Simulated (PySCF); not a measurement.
Nb(NMe)F3, CH3F3NNb (singlet state).
Bonds: Nb1–N2, Nb1–F7, Nb1–F8, Nb1–F9, N2–C3. Hydrogens: H4, H5, H6 on C3.

Method: PBE0-D3(BJ)/def2-SVP geometry optimisation, gas phase, def2 core potentials past Kr (PySCF).

What internal coordinates does the optimisation give?

```csv
bond,length (Å)
Nb1–N2,1.731
"Nb1–F7, Nb1–F8, Nb1–F9",1.871
N2–C3,1.418
"C3–H4, C3–H5, C3–H6",1.103
```

Bonds in one row agree within 0.01 Å and their mean is given. A selection of angles:
```csv
angle,degrees
N2–Nb1–F7,106.9
F7–Nb1–F8,111.9
Nb1–N2–C3,179.8
N2–C3–H4,110.9
H4–C3–H5,108.0
```

Nb1 (niobium bonded to 3 F and N) is tetrahedral (angles from 106.8° to 112.3°). All 3 F–Nb bonds measure 1.871 Å.

Point group: near C3v, missed by 0.22 Å at most; the miss may be what the optimiser left on a soft mode (C3 holds within 0.08 Å). Stationary, but not proved a minimum.

On Arm Neoverse V2, one thread, on a shared host, this took 68 s. That covers the optimisation of the geometry.
